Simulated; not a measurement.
Reactions of C$_{3}$H$_{7}$AlO$_{2}$, SMILES `C[CH]([AlH2])OC=O`.

Calculated with an electronic-structure code (gas phase, PBE0-D4/def2-TZVP geometries, no zero-point term in ΔE). CBS: MP2 limit from def2 TZ/QZ plus the TZ coupled-cluster correction, frozen cores. This one scheme is used for every species. DFT in def2-TZVPP. B3LYP here is the variant with VWN-RPA as its local correlation; programs differ in this. One conformer a species, not always the lowest. Close contacts that the SMILES don't draw, and that count in the energies: O···Al 2.06 Å in `C[CH]([AlH2])OC=O`.

```json
{"reaction": "`C[CH]([AlH2])OC=O` + `BN` → `B[NH][AlH2]` + `CCOC=O`", "CCSD/CBS(def2) (eV)": "-1.12", "ωB97X-V (eV)": "-1.07", "B3LYP-D4 (eV)": "-1.06", "B2PLYP (eV)": "-1.11", "CCSD(T)/CBS(def2) (eV)": "-1.08"}
{"reaction": "`C[CH]([AlH2])OC=O` + `[SiH3][SiH3]` → `[AlH2][SiH2][SiH3]` + `CCOC=O`", "CCSD/CBS(def2) (eV)": "-0.37", "ωB97X-V (eV)": "-0.36", "B3LYP-D4 (eV)": "-0.34", "B2PLYP (eV)": "-0.34", "CCSD(T)/CBS(def2) (eV)": "-0.36"}
{"reaction": "`C[CH]([AlH2])OC=O` + CH₃SH → `C[S][AlH2]` + `CCOC=O`", "CCSD/CBS(def2) (eV)": "-1.44", "ωB97X-V (eV)": "-1.41", "B3LYP-D4 (eV)": "-1.41", "B2PLYP (eV)": "-1.44", "CCSD(T)/CBS(def2) (eV)": "-1.43"}
{"reaction": "`C[CH]([AlH2])OC=O` + `CC` → `CC[CH](C)[AlH2]` + `O=CO`", "CCSD/CBS(def2) (eV)": "-0.30", "ωB97X-V (eV)": "-0.25", "B3LYP-D4 (eV)": "-0.21", "B2PLYP (eV)": "-0.21", "CCSD(T)/CBS(def2) (eV)": "-0.29"}
{"reaction": "`C[CH]([AlH2])OC=O` + `NBO` → `OB[NH][AlH2]` + `CCOC=O`", "CCSD/CBS(def2) (eV)": "-1.16", "ωB97X-V (eV)": "-1.12", "B3LYP-D4 (eV)": "-1.12", "B2PLYP (eV)": "-1.15", "CCSD(T)/CBS(def2) (eV)": "-1.14"}
{"reaction": "`C[CH]([AlH2])OC=O` + `NCS` → `NC[S][AlH2]` + `CCOC=O`", "CCSD/CBS(def2) (eV)": "-1.46", "ωB97X-V (eV)": "-1.43", "B3LYP-D4 (eV)": "-1.44", "B2PLYP (eV)": "-1.46", "CCSD(T)/CBS(def2) (eV)": "-1.45"}
{"reaction": "`C[CH]([AlH2])OC=O` + `O[SiH](O)[SiH3]` → `O[SiH]([SiH3])[O][AlH2]` + `CCOC=O`", "CCSD/CBS(def2) (eV)": "-1.98", "ωB97X-V (eV)": "-1.92", "B3LYP-D4 (eV)": "-1.95", "B2PLYP (eV)": "-1.98", "CCSD(T)/CBS(def2) (eV)": "-1.93"}
```

Largest T1 diagnostic: 0.016, for `O=CO`.

Wall-clock times of runs on species here (5 to 16 atoms): PBE0-D4/def2-TZVPP single point (17 runs), 0.35 to 7 s each on 2 to 4 threads; wB97X-V/def2-TZVPP single point (17 runs), 0.9 to 12 s each on 2 to 4 threads; PBE0-D4/def2-TZVP relaxation (17 runs), 2.7 to 71 s each on 2 to 4 threads, plus one NVIDIA H100 GPU for one of the runs; PBE0-D4/def2-TZVP vibrational analysis (14 runs), 7.5 s to 3.4 min each on 2 to 4 threads, plus one NVIDIA H100 GPU for one of the runs. They ran on various AMD EPYC, Arm Neoverse and Intel Xeon processors (where recorded). Some hosts and some GPUs were shared, so the times are rough. The program was a development build.
